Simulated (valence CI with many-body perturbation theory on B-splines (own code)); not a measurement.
**Hyperfine factors and g values of Db⁹⁹⁺**

Computed by relativistic CI+MBPT: four valence electrons over a frozen Dirac-Fock core [He], radial functions for each j: 11 s, 11 p, 10 d, 8 f, 5 g, 2 h, with the one-electron correlation potential Σ1, the two-electron term Σ2, the three-electron term Σ3, Breit, model QED; selected CI, second order for the rest (own B-spline code, finite nucleus).

The last digits are not significant, and no measured levels were compared; by estimate large intervals hold to a few tenths of a per cent, small ones and those within an open d or f shell to about a per cent. Among the levels kept, up to 1400 cm⁻¹ of a level comes from second order outside the variational space, and about a tenth of that is noise between levels of different J, which matters for small intervals.

A/g_I is the dipole constant over the nuclear g factor μ/I (μ in nuclear magnetons, uniformly magnetised nucleus), B/Q the quadrupole constant per barn. Both hold the static response of the core; the bare values leave it out. Large factors of s and p1/2 electrons are usually good to 5 to 10 %; those of open d and f shells near neutrality can be off by tens of per cent, and small factors of p3/2, d and f electrons come from cancelling terms and can be off by a factor of two or in sign, in half-filled shells by more. B is blank for J = 1/2, where it vanishes, and for nearly pure S terms. Energies count from the lowest level. Levels with J = 0 are left out.

Levels are named by their leading jj configuration (3d3/2^4 stands for four electrons in 3d with j = 3/2), which in mixed levels can hold well under half, so a name can repeat and another be missing. Letters in brackets count levels of one name in rising energy.

| Level | E (× 10³ cm⁻¹) | g | A/g_I (MHz) | A/g_I bare | B/Q (MHz/b) | B/Q bare |
| --- | --- | --- | --- | --- | --- | --- |
| (2s^2 2p1/2 2p3/2) J=1 | 63389 | 1.436 | -1.21e+07 | -1.20e+07 | 2910000 | 2910000 |
| (2s^2 2p1/2 2p3/2) J=2 | 63488 | 1.082 | 1.75e+07 | 1.75e+07 | 5700000 | 5710000 |
| (2s 2p1/2^2 2p3/2) J=2 | 67755 | 1.424 | 4.23e+07 | 4.20e+07 | 5740000 | 5740000 |
| (2s 2p1/2^2 2p3/2) J=1 | 68952 | 1.095 | -3.70e+07 | -3.65e+07 | 3060000 | 3070000 |
| (2s^2 2p3/2^2) J=2 | 127610 | 1.256 | 2720000 | 2770000 | 122000 | 123000 |
| (2s 2p1/2 2p3/2^2) J=2 [a] | 130930 | 1.511 | 2.75e+07 | 2.73e+07 | 381000 | 382000 |
| (2s 2p1/2 2p3/2^2) J=3 | 131260 | 1.244 | 3.91e+07 | 3.89e+07 | -7920 | -7980 |
| (2s 2p1/2 2p3/2^2) J=2 [b] | 132630 | 0.998 | -3970000 | -3730000 | -271000 | -272000 |
| (2s 2p1/2 2p3/2^2) J=1 [a] | 132630 | 1.275 | -4.78e+07 | -4.73e+07 | -1300000 | -1300000 |
| (2s 2p1/2 2p3/2^2) J=1 [b] | 132690 | 1.220 | 1.08e+08 | 1.07e+08 | 982000 | 984000 |
| (2p1/2^2 2p3/2^2) J=2 | 137250 | 1.260 | 2570000 | 2690000 | 119000 | 120000 |
| (2s 2p3/2^3) J=2 | 196030 | 1.407 | 4.27e+07 | 4.24e+07 | -5900000 | -5910000 |
| (2s 2p3/2^3) J=1 | 197220 | 1.106 | -3.74e+07 | -3.69e+07 | -2760000 | -2760000 |
| (2p1/2 2p3/2^3) J=1 | 201140 | 1.436 | -1.24e+07 | -1.22e+07 | -2910000 | -2920000 |
| (2p1/2 2p3/2^3) J=2 | 201240 | 1.078 | 1.75e+07 | 1.76e+07 | -5940000 | -5950000 |
| (2s^2 2p1/2 3s) J=1 | 203690 | 1.251 | 5.46e+07 | 5.44e+07 | -26400 | -26400 |
| (2s^2 2p1/2 3p1/2) J=1 | 204850 | 0.583 | 4.07e+07 | 4.07e+07 | -5910 | -5920 |
| (2s 2p1/2^2 3s) J=1 | 207800 | 1.931 | 1.04e+08 | 1.03e+08 | 4860 | 4870 |
| (2s 2p1/2^2 3p1/2) J=1 | 209130 | 1.262 | 9.05e+07 | 8.97e+07 | -8880 | -8880 |
| (2s^2 2p1/2 3p3/2) J=2 | 223930 | 1.113 | 1.62e+07 | 1.62e+07 | 1900000 | 1910000 |
| (2s^2 2p1/2 3p3/2) J=1 | 223950 | 1.489 | -1.45e+07 | -1.44e+07 | 961000 | 962000 |
| (2s^2 2p1/2 3d3/2) J=2 | 224740 | 0.711 | 1.59e+07 | 1.59e+07 | 372000 | 373000 |
| (2s^2 2p1/2 3d3/2) J=1 | 224960 | 0.821 | -1.50e+07 | -1.49e+07 | 183000 | 183000 |
| (2s 2p1/2^2 3p3/2) J=2 | 228060 | 1.449 | 4.01e+07 | 3.98e+07 | 1880000 | 1880000 |
| (2s 2p1/2^2 3p3/2) J=1 | 228190 | 1.148 | -3.95e+07 | -3.90e+07 | 968000 | 969000 |
| (2s 2p1/2^2 3d3/2) J=1 | 228900 | 0.480 | -4.00e+07 | -3.96e+07 | 178000 | 179000 |
| (2s 2p1/2^2 3d3/2) J=2 | 228930 | 1.055 | 4.09e+07 | 4.05e+07 | 351000 | 353000 |
| (2s^2 2p1/2 3d5/2) J=3 | 228960 | 1.066 | 1.05e+07 | 1.05e+07 | 343000 | 344000 |
| (2s^2 2p1/2 3d5/2) J=2 | 228960 | 1.277 | -9160000 | -9150000 | 316000 | 317000 |
| (2s 2p1/2^2 3d5/2) J=3 | 233010 | 1.293 | 2.72e+07 | 2.69e+07 | 337000 | 338000 |
| (2s 2p1/2^2 3d5/2) J=2 | 233190 | 1.043 | -2.68e+07 | -2.65e+07 | 272000 | 273000 |

The calculation behind this took 2.8 min (wall time) on one thread of Arm Neoverse N1. The host was shared, so the time is rough.
